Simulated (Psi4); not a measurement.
C₂H₆Al₂F₄, charge -1, doublet, at a GFN2-xTB geometry of the parent state (such geometries of metal compounds can be far from the true shape) (a state made from the parent by changing its charge; the spin is typed, not shown lowest) (a gas-phase anion, which may not be bound at this level); TPSS/6-31G* (Psi4 1.11).

The Psi4 input:
```
memory 2 GB

molecule mol {
-1 2
  Al    1.255376   -0.045206    0.018415
  Al   -1.255429    0.045216    0.014302
  C    -0.083846    1.758546   -0.190752
  H     0.882344    2.036880    0.278913
  H    -0.801847    2.463166    0.254567
  H    -0.000856    2.031689   -1.249845
  F     1.958037    0.049307    1.503132
  F     2.192985    0.176484   -1.314017
  C     0.084464   -1.758670   -0.189330
  H    -0.883249   -2.036698    0.277372
  H     0.801012   -2.462998    0.258782
  H     0.004918   -2.032505   -1.248509
  F    -1.962915   -0.048327    1.496788
  F    -2.188700   -0.177345   -1.321026
}

set basis 6-31g*
set reference uks

energy('tpss')
print_variables()
```

The log (banner, timings and long lists left out):

```
   => Loading Basis Set <=

    Name: 6-31G*
    Role: ORBITAL
    Keyword: BASIS

         ---------------------------------------------------------
                                   SCF
               by Justin Turney, Rob Parrish, Andy Simmonett
                          and Daniel G. A. Smith
                              UKS Reference
         ---------------------------------------------------------

  ==> Geometry <==

    Molecular point group: c1
    Full point group: C1

    Geometry (in Angstrom), charge = -1, multiplicity = 2:

       Center              X                  Y                   Z               Mass
    ------------   -----------------  -----------------  -----------------  -----------------
         AL           1.255394373988    -0.045209581037     0.007078060616    26.981538530000
         AL          -1.255410626012     0.045212418963     0.002965060616    26.981538530000
         C           -0.083827626012     1.758542418963    -0.202088939384    12.000000000000
         H            0.882362373988     2.036876418963     0.267576060616     1.007825032230
         H           -0.801828626012     2.463162418963     0.243230060616     1.007825032230
         H           -0.000837626012     2.031685418963    -1.261181939384     1.007825032230
         F            1.958055373988     0.049303418963     1.491795060616    18.998403162730
         F            2.193003373988     0.176480418963    -1.325353939384    18.998403162730
         C            0.084482373988    -1.758673581037    -0.200666939384    12.000000000000
         H           -0.883230626012    -2.036701581037     0.266035060616     1.007825032230
         H            0.801030373988    -2.463001581037     0.247445060616     1.007825032230
         H            0.004936373988    -2.032508581037    -1.259845939384     1.007825032230
         F           -1.962896626012    -0.048330581037     1.485451060616    18.998403162730
         F           -2.188681626012    -0.177348581037    -1.332362939384    18.998403162730

  Running in c1 symmetry.

  Rotational constants: A =      0.06487  B =      0.03235  C =      0.02944 [cm^-1]
  Rotational constants: A =   1944.85205  B =    969.96273  C =    882.51790 [MHz]
  Nuclear repulsion =  568.377505243844553

  Charge       = -1
  Multiplicity = 2
  Electrons    = 81
  Nalpha       = 41
  Nbeta        = 40

  ==> Algorithm <==

  SCF Algorithm Type is DF.
  DIIS enabled.
  MOM disabled.
  Fractional occupation disabled.
[...]
      Ntotal   =   80.9998112715 ; deviation = -1.887e-04

   @Spin Contamination Metric:   7.200821032E-04
   @S^2 Expected:                7.500000000E-01
   @S^2 Observed:                7.507200821E-01
   @S   Expected:                5.000000000E-01
   @S   Observed:                5.000000000E-01

    Orbital Energies [Eh]
    ---------------------

    Alpha Occupied:

[...]
    Alpha Virtual:

[...]
    Beta Occupied:

[...]
      40A     -0.118599

    Beta Virtual:

[...]
     140A      4.745879

    Final Occupation by Irrep:
              A
    DOCC [    40 ]
    SOCC [     1 ]
    NA   [    41 ]
    NB   [    40 ]

  @DF-UKS Final Energy:  -964.36183667058765

   => Energetics <=

    Nuclear Repulsion Energy =            568.3775052438445528
    One-Electron Energy =               -2486.2609581183569389
    Two-Electron Energy =                1046.3726237794853660
    DFT Exchange-Correlation Energy =     -92.8510075755606010
    Empirical Dispersion Energy =           0.0000000000000000
    VV10 Nonlocal Energy =                  0.0000000000000000
    Total Energy =                       -964.3618366705876497

  UHF NO Occupations:
  HONO-2 :   39  A 1.9999286
  HONO-1 :   40  A 1.9999120
  HONO-0 :   41  A 1.0000000
  LUNO+0 :   42  A 0.0000880
  LUNO+1 :   43  A 0.0000714
  LUNO+2 :   44  A 0.0000623
  LUNO+3 :   45  A 0.0000365

Computation Completed

Properties will be evaluated at   0.000000,   0.000000,   0.000000 [a0]

Properties computed using the SCF density matrix

 Multipole Moments:

 ------------------------------------------------------------------------------------
     Multipole            Electronic (a.u.)      Nuclear  (a.u.)        Total (a.u.)
 ------------------------------------------------------------------------------------

 L = 1.  Multiply by 2.5417464519 to convert [e a0] to [Debye]
 Dipole X            :         -0.0021790            0.0027853            0.0006063
 Dipole Y            :          0.0004052           -0.0005584           -0.0001532
 Dipole Z            :          1.5370913           -1.7138931           -0.1768018
 Magnitude           :                                                    0.1768029

 ------------------------------------------------------------------------------------

  Variable Map:
  ----------------------------------------------------------------------------
[...]
  Array Variable Map:
  ----------------------------------------------------------------------------
[...]
[...]
```
